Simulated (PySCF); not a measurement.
C₃H₈N, doublet, at a GFN2-xTB geometry, with bond 8-3 at 1.3 times its length.

The PySCF input:
```python
from pyscf import gto, scf

mol = gto.Mole()
mol.atom = '''
    C     1.838378    0.507686    0.145237
    N     0.470152    0.430494    0.367500
    C    -0.351183   -0.324369   -0.548644
    C    -1.737169   -0.545382    0.044242
    H     2.310593   -0.390535   -0.207466
    H     2.387025    1.144895    0.812663
    H     0.054203    1.310435    0.645959
    H    -0.472951    0.329837   -1.818747
    H     0.142965   -1.285158   -0.716877
    H    -1.658030   -1.048781    1.004448
    H    -2.338236   -1.156372   -0.623640
    H    -2.244886    0.405585    0.193051
'''
mol.basis = 'sto-3g'
mol.charge = 0
mol.spin = 1
mol.verbose = 4
mol.build()

mf = scf.UHF(mol)
mf.kernel()
```

Q: Estimate the dipole moment that HF/STO-3G run with PySCF returns for this input.

A: 0.60 D

Q: What is the computed nuclear repulsion energy (HF/STO-3G)?

A: 125.0355 Eh

Q: What is the computed Mulliken (on the basis functions themselves) charges in atom order (HF/STO-3G)?

A: C1 -0.04, N2 -0.35, C3 0.06, C4 -0.18, H5 0.05, H6 0.05, H7 0.18, H8 -0.02, H9 0.06, H10 0.07, H11 0.06, H12 0.06

Q: Estimate the HOMO energy that HF/STO-3G returns for this input.

A: -6.06 eV

Q: Estimate the <S^2> that HF/STO-3G returns for this input.

A: 0.759

Q: What total energy does HF/STO-3G give?

A: -170.4980 Eh

These values belong to the state on which the SCF converged, which isn't shown to be the lowest.
